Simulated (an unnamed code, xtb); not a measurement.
Relative energy of two structures of C2H6B2O

Structure I: a singlet given by its coordinates. Structure II: `B[C@@H]1O[C@H]1B`, a singlet. Both are isolated molecules in the gas phase, relaxed with r2SCAN-D4/def2-SVP; the shapes shown needn't be the lowest conformers.

I (Å):

```xyz
11

C    -1.4410    0.5085    1.2788
C    -3.0021    0.2605    1.2899
B    -0.6037   -0.7557    1.8381
B    -2.2601   -1.0222    1.0089
O    -2.3618    1.0015    2.2720
H    -0.3717   -0.6413    3.0165
H     0.1926   -1.3095    1.1202
H    -1.1089    1.2175    0.5126
H    -3.6610    0.8128    0.6047
H    -1.6880   -1.6291    2.0129
H    -2.3212   -1.6241   -0.0258
```

Close contacts (Å): C1–C2 1.58, C1–B3 1.62, C1–B4 1.76, C1–O5 1.44, C2–B4 1.51, C2–O5 1.39, B3–B4 1.87, C1–H8 1.10, C2–H9 1.10, B3–H6 1.21, B3–H7 1.21, B3–H10 1.40, B4–H10 1.31, B4–H11 1.20.

II (Å):

```yaml
atoms:
  - { symbol: C, position_ang: [-1.4879, 0.0111, 2.1370] }
  - { symbol: C, position_ang: [-1.7620, -1.1175, 1.1202] }
  - { symbol: B, position_ang: [-0.2590, 0.7564, 1.5930] }
  - { symbol: B, position_ang: [-3.2456, -0.9737, 0.7460] }
  - { symbol: O, position_ang: [-1.3937, -1.3606, 2.4624] }
  - { symbol: H, position_ang: [-0.3788, 1.8935, 1.2063] }
  - { symbol: H, position_ang: [0.7881, 0.1666, 1.5012] }
  - { symbol: H, position_ang: [-2.3786, 0.5103, 2.5546] }
  - { symbol: H, position_ang: [-0.9575, -1.3160, 0.3921] }
  - { symbol: H, position_ang: [-4.0807, -1.1237, 1.6019] }
  - { symbol: H, position_ang: [-3.5445, -0.6488, -0.3774] }
```

Energies in hartree; the thermal terms are from r2SCAN-D4/def2-SVP harmonic frequencies (ideal gas, rigid rotor, one conformer each, 298.15 K, 1 atm) and include the zero-point energy:

|  | I | II |
| --- | --- | --- |
| E, CCSD(T)/def2-SVP | −203.909188 | −203.898319 |
| E, MP2/def2-SVP | −203.841790 | −203.827867 |
| E, MP2/def2-TZVPP | −204.221066 | −204.208463 |
| zero-point energy | 0.080849 | 0.078259 |
| H(298 K) − E | 0.086480 | 0.085139 |
| G(298 K) − E | 0.053983 | 0.050517 |

Problem. Correct the CCSD(T) difference for the basis set by the MP2 change, then work out ΔE, ΔE₀, ΔH and ΔG for I → II in kJ/mol (1 Eh = 2625.50 kJ/mol) and the equilibrium ratio [II]/[I].

Solution. 1. Differences II − I: CCSD(T) +0.010869, MP2 in the small set +0.013923, MP2 in the large set +0.012603 Eh.
2. ΔE = +0.010869 + (+0.012603 − (+0.013923)) = +0.009549 Eh = +25.07 kJ/mol.
3. ΔE₀ = ΔE + ΔZPE = +0.009549 + (−0.002590) Eh = +18.27 kJ/mol.
4. ΔH = ΔE + (−0.001341) Eh = +21.55 kJ/mol.
5. ΔG = ΔE + (−0.003466) Eh = +15.97 kJ/mol, so ΔS = (ΔH − ΔG)/T = +18.7 J/(mol K).
6. kT = 0.9442 mEh, so K = [II]/[I] = exp(−ΔG/kT) = exp(−6.44) ≈ 0.0016.

Structure I is favoured at this temperature. An error of 4 kJ/mol in ΔG would change K by a factor of 5. HF/def2-SVP gave ΔE the other sign. Mirror images and further conformers aren't counted.

Other levels gave ΔE = +45.7 (r2SCAN-D4/def2-SVP); −43.8 (HF/def2-SVP); +36.6 (MP2/def2-SVP); +28.5 (CCSD(T)/def2-SVP) kJ/mol. The correlated steps freeze 5 core orbitals. Programs: unnamed code.
